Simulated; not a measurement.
Values are calculated unless marked as measured or tabulated.
V III, 21 electrons, occupied as [Ar] 3d2 4s1 (not the ground configuration).

Level of theory: non-relativistic Kohn-Sham, PBE, spin-polarised, spherical densities, point nucleus; open shells are filled with parallel spins first (a radial shooting solver on a logarithmic mesh with Libxc functionals).

Energy parts (eV):
part                      energy
total                 -25650.558
kinetic                25629.497
electron-nucleus      -60332.259
Hartree                10255.970
exchange-correlation   -1203.765

Orbitals (lengths in bohr, moments of r in powers of bohr; r(90%) holds 90 % of the orbital's charge):
| orbital | occ. | eigenvalue (eV) | r(90%) |
|---|---|---|---|
| 1s up | 1 | -5349.074 | 0.119 |
| 1s down | 1 | -5349.031 | 0.119 |
| 2s up | 1 | -619.6086 | 0.483 |
| 2s down | 1 | -618.7492 | 0.482 |
| 2p up | 3 | -526.2964 | 0.452 |
| 2p down | 3 | -525.6333 | 0.451 |
| 3s up | 1 | -93.1000 | 1.41 |
| 3s down | 1 | -90.7223 | 1.41 |
| 3p up | 3 | -67.5920 | 1.53 |
| 3p down | 3 | -65.2233 | 1.53 |
| 3d up | 2 | -27.8852 | 2.03 |
| 3d down | 0 | -25.5089 | 2.03 |
| 4s up | 1 | -20.4693 | 3.89 |

The highest occupied level is 4s up at -20.469 eV. The configuration is held as typed, so some empty levels lie below it. The density falls to 0.001 e/bohr^3 at r = 3.78 bohr. Virial ratio -V/T = 2.00082.

The calculation behind this needed 0.13 s on one thread (processor not recorded).
